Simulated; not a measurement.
The gradient vanishes at this geometry of H4O, reached from a start meant as OH4 (point group Cs).

```xyz
5

O      0.0000     0.6087     0.4006
H      0.5412    -0.4295     0.0735
H      0.0000     1.2165    -0.3580
H     -0.5412    -0.4295     0.0735
H      0.0000    -1.3799    -0.1897
```
Charge 0, spin multiplicity 1.

Task: Minimum or saddle, according to frozen-core CCSD(T)/def2-TZVP, restricted?

Result: First-order saddle, 2918i cm⁻¹. Harmonic wavenumbers (cm⁻¹): 2918i, 586, 821, 1263, 1512, 1559, 1812, 2465, 3742. The lowest imaginary mode moves mainly H2, H4. Stepping along it and relaxing lowers the energy by 3.22 eV: it ends as a complex of H2O + H2 (closest contact O1···H4 2.7 Å), SMILES O.[H][H], and the point group is then Cs (minimum of the loosely bound pieces). At the first point: The mode moves light hydrogen atoms between O–H and H–H bonds across a high barrier, hence the large imaginary wavenumber; the restricted determinant is stable and the T1 diagnostic is 0.013. At the end point: Distances between the pieces and their soft modes are only loosely converged.
